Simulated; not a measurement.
Consider the formal exchange of groups at the Si–C bond: `BC[SiH](C)Cl` + `C=S` → `BC[SiH2]Cl` + `CC=S`.

Computed with an electronic-structure code on PBE0-D4/def2-TZVP structures; ΔE is electronic, products minus reactants. CBS: MP2 limit from def2 TZ/QZ plus the TZ coupled-cluster correction, frozen cores. This one scheme is used for every species. Functionals use def2-TZVPP. B3LYP here is the variant with VWN-RPA as its local correlation; programs differ in this. One conformer a species, not always the lowest.

`BC[SiH](C)Cl`:

```xyz
13

B    -1.744    0.528   -1.408
C    -0.739    0.860   -0.292
Si    0.429   -0.593   -0.065
C     1.576   -0.322    1.371
Cl   -0.665   -2.311    0.290
H    -1.428    0.647   -2.557
H    -2.831    0.101   -1.152
H    -1.183    1.049    0.690
H    -0.046    1.669   -0.558
H     1.190   -0.830   -1.316
H     2.240   -1.180    1.494
H     1.012   -0.188    2.297
H     2.188    0.568    1.206
```

`C=S`:

Z-matrix (Å, degrees):
```
C
S 1 1.599
H 1 1.090 2 122.2
H 1 1.090 2 122.2 3 -180.0
```

`BC[SiH2]Cl`:

```xyz
10

B     1.168   -0.174    1.097
C     0.686    0.169   -0.323
Si   -1.179   -0.016   -0.421
Cl   -1.788    0.447   -2.332
H     1.443   -1.301    1.393
H     1.220    0.670    1.944
H     1.058   -0.512   -1.096
H     0.862    1.209   -0.614
H    -1.868    0.917    0.500
H    -1.602   -1.408   -0.148
```

`CC=S`:

Z-matrix (Å, degrees):
```
C
C 1 1.482
H 1 1.096 2 109.7
H 1 1.096 2 109.7 3 116.1
H 1 1.089 2 111.8 3 -122.0
S 2 1.608 1 126.2 3 122.0
H 2 1.094 1 114.7 3 -58.0
```

| level | ΔE (kJ/mol) | difference from CCSD(T)/CBS |
| --- | --- | --- |
| PBE-D4 | 21.8 | -6.3 |
| ωB97X-V | 24.3 | -3.8 |
| ωB97M-V | 28.0 | -0.1 |
| PBE | 18.7 | -9.4 |
| r2SCAN | 22.4 | -5.7 |
| PBE0 | 20.1 | -8.0 |
| B3LYP | 19.1 | -9.0 |
| HF/def2-TZVPP | 17.7 | -10.4 |
| CCSD/def2-TZVPP | 27.5 | -0.6 |
| CCSD(T)/def2-TZVPP | 28.0 | -0.1 |
| HF/def2-QZVPP | 17.4 | -10.7 |
| MP2/def2-QZVPP | 27.7 | -0.4 |
| SCS-MP2/def2-QZVPP | 25.9 | -2.2 |
| HF/CBS(def2) | 17.4 | -10.7 |
| MP2/CBS(def2) | 27.8 | -0.3 |
| CCSD/CBS(def2) | 27.6 | -0.5 |
| CCSD(T)/CBS | 28.1 | 0 |

Largest T1 diagnostic among the species: 0.016.

In def2-TZVPP, CCSD(T) changes the Hartree–Fock value by +10.3 kJ/mol (the triples alone add +0.6 kJ/mol) and MP2 changes it by +10.0 kJ/mol. The D4 term adds +4.9 kJ/mol with B3LYP and +2.9 kJ/mol with PBE0; it sums over pairs of atoms, weighted by their polarisabilities, and B3LYP, whose exchange is more repulsive, gets the larger term.

CCSD(T)/CBS has its own doubt, a few kJ/mol and more with outer-core shells, so smaller differences from it don't rank the levels.

Wall-clock times of runs on species here (4 to 13 atoms): PBE-D4/def2-TZVPP single point (4 runs), 0.7 to 3.8 s each; B97M-V/def2-TZVPP single point (3 runs), 2.3 to 16 s each; wB97M-V/def2-TZVPP single point (4 runs), 2.6 to 18 s each; PBE0-D4/def2-TZVP relaxation (4 runs), 3.9 to 64 s each; MP2/def2-QZVPP single point (3 runs), 7 to 31 s each; CCSD(T)/def2-TZVPP single point (4 runs), 1.8 s to 3.9 min each. They ran on 2 to 4 threads of Arm Neoverse V1. The hosts were shared, and the program was a development build.
